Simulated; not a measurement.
Reactions of CH5ClOSi2 (`Cl[SiH2][SiH]1CO1`).

Program: an electronic-structure code. Geometries: PBE0-D4/def2-TZVP. ΔE: electronic, gas phase. CBS: MP2 limit from def2 TZ/QZ plus the TZ coupled-cluster correction, frozen cores. This one scheme is used for every species, atoms too. No spin–orbit coupling; open shells (•) take unrestricted orbitals. Spin–orbit coupling would lower the free atoms: a little for C, Cl, O, Si. Elements past krypton have def2 core potentials. For As, I outer-core shells are correlated without core-valence functions, so the limit isn't a true one: a few kJ/mol of doubt a bond, and 10 to 20 or more in all where bonds break to atoms. Scalar relativity is left out up to krypton. One conformer a species, not always the lowest.

(1) Order these by ΔE at CCSD(T)/CBS, lowest first. (An estimate is asked.)
A. `Cl[SiH2][SiH]1CO1` → `Cl[SiH]1CO1` + `[SiH2]`
B. `Cl[SiH2][SiH]1CO1` + `[AsH3]` → `[AsH2][SiH]1CO1` + `[SiH3]Cl`
C. `Cl[SiH2][SiH]1CO1` + HI → `I[SiH]1CO1` + `[SiH3]Cl`
D. `Cl[SiH2][SiH]1CO1` + `SS` → `SS[SiH]1CO1` + `[SiH3]Cl`
E. `Cl[SiH2][SiH]1CO1` → C• + Cl• + 5 H• + O• + 2 Si•
F. `Cl[SiH2][SiH]1CO1` + H₂O → `O[SiH2][SiH]1CO1` + HCl
G. `Cl[SiH2][SiH]1CO1` + CH₄ → `C[SiH]1CO1` + `[SiH3]Cl`
H. `Cl[SiH2][SiH]1CO1` + H₂ → `[SiH3][SiH]1CO1` + HCl

Largest T1 diagnostic: 0.015, for `[SiH3][SiH]1CO1`.

## Answers

(1) C (-93.7 kJ/mol), D (-71.1 kJ/mol), B (-35.4 kJ/mol), G (-4.0 kJ/mol), F (+11.1 kJ/mol), H (+69.3 kJ/mol), A (+224.8 kJ/mol), E (+3401.1 kJ/mol).

Wall-clock times of runs on species here (2 to 11 atoms): PBE0-D4/def2-TZVP relaxation (17 runs), 0.15 to 52 s each; PBE0-D4/def2-TZVP vibrational analysis (14 runs), 0.15 s to 2.9 min each. They ran on 2 to 4 threads of various AMD EPYC, Arm Neoverse and Intel Xeon processors (where recorded). Some hosts were shared, so the times are rough. The program was a development build.
